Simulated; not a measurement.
Basis sets compared for Cu(SMe2)(N(SiH3)2) (C₂H₁₂CuNSSi₂). Charge 0, multiplicity 1. Geometry r2SCAN-D4/def2-SVP. The program on 4 threads of Arm Neoverse V1 on a shared host; times are rough, and most runs start from earlier orbitals.

```csv
atom,x (Å),y (Å),z (Å)
Cu1,-0.560,-0.061,0.176
S2,-1.133,1.801,-0.740
C3,-0.533,1.652,-2.454
C4,0.065,3.011,-0.092
H5,0.520,1.336,-2.470
H6,-0.660,2.614,-2.972
H7,-1.153,0.888,-2.943
H8,1.093,2.641,-0.210
H9,-0.067,3.972,-0.611
H10,-0.158,3.138,0.976
N11,-0.003,-1.640,0.914
Si12,1.637,-2.031,0.572
Si13,-1.117,-2.515,1.893
H14,2.536,-2.041,1.779
H15,2.217,-1.010,-0.371
H16,1.817,-3.370,-0.090
H17,-1.318,-3.936,1.442
H18,-2.464,-1.852,1.860
H19,-0.718,-2.597,3.342
```

Binding counts from free atoms (Cu doublet, S triplet, C triplet, H doublet, N quartet, Si triplet) in the same basis, without a counterpoise term.

```tsv
level	functions	energy (Eh)	HOMO (eV)	LUMO (eV)	binding per atom (eV)	wall time
PBE-D4/def2-SVP	187	-2754.3987	-4.59	-1.10	3.47	3.4 s
PBE-D4/def2-TZVP	321	-2755.1579	-4.86	-1.50	3.45	6.5 s
r2SCAN-D4/def2-TZVP (with forces)	321	-2755.8796	-5.04	-1.26	3.44	15 s
PBE0-D4/def2-SVP	187	-2754.5188	-5.84	-0.15	3.41	4.8 s
PBE0-D4/def2-TZVP	321	-2755.2609	-6.04	-0.58	3.40	13 s
```

(1) Estimate the rows for PBE-D4/def2-TZVPD, r2SCAN-D4/def2-TZVPD, PBE0-D4/def2-TZVPD.

## Answers

(1) 
```tsv
level	functions	energy (Eh)	HOMO (eV)	LUMO (eV)	binding per atom (eV)	wall time
PBE-D4/def2-TZVPD	399	-2755.1610	-4.91	-1.68	3.45	11 s
r2SCAN-D4/def2-TZVPD	399	-2755.8819	-5.07	-1.40	3.44	19 s
PBE0-D4/def2-TZVPD	399	-2755.2633	-6.08	-0.85	3.41	21 s
```
